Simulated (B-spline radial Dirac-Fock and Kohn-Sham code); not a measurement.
## Form factor and incoherent scattering function of Fm³⁷⁺

System: fermium as Fm³⁷⁺, 1s2 2s2 2p6 3s2 3p6 3d10 4s2 4p6 4d10 4f14 5s2 5p1.

Level of theory: Dirac-Fock orbitals of the configuration average with a finite nucleus; a radial atomic solver. f₀ is the Fourier transform of the spherical electron density, S the Waller-Hartree incoherent function, and s = sin θ/λ. The electron scattering factor follows from the Mott-Bethe formula f_e = 0.023934 Å⁻¹·(Z − f₀)/s².

```csv
s (Å⁻¹),f₀,S,f_e (Å)
0,63.000,0.000,–
0.05,62.915,0.072,355.032
0.1,62.663,0.287,89.362
0.15,62.246,0.637,40.160
0.2,61.671,1.113,22.934
0.25,60.944,1.702,14.956
0.3,60.076,2.389,10.617
0.35,59.077,3.158,7.995
0.4,57.961,3.991,6.289
0.45,56.739,4.875,5.113
0.5,55.426,5.793,4.267
0.6,52.584,7.687,3.152
0.7,49.548,9.598,2.464
0.8,46.421,11.482,2.004
0.9,43.297,13.319,1.675
1,40.248,15.102,1.430
1.1,37.331,16.828,1.240
1.2,34.588,18.493,1.087
1.4,29.707,21.626,0.858
1.6,25.677,24.488,0.695
1.8,22.452,27.101,0.573
2,19.927,29.517,0.479
2.5,15.844,34.964,0.322
3,13.504,39.618,0.230
3.5,11.743,43.336,0.172
4,10.143,46.187,0.134
5,7.485,50.211,0.089
6,5.859,53.017,0.063
```

f₀ starts at the number of electrons, 63, and has fallen to half at s ≈ 1.33 Å⁻¹. The sum of ⟨r²⟩ over the electrons is 4.592 bohr². For an ion f_e diverges as s goes to zero, because of the net charge.

Values without a named source are computed, but for edge energies of neutral atoms, which are taken from tables.
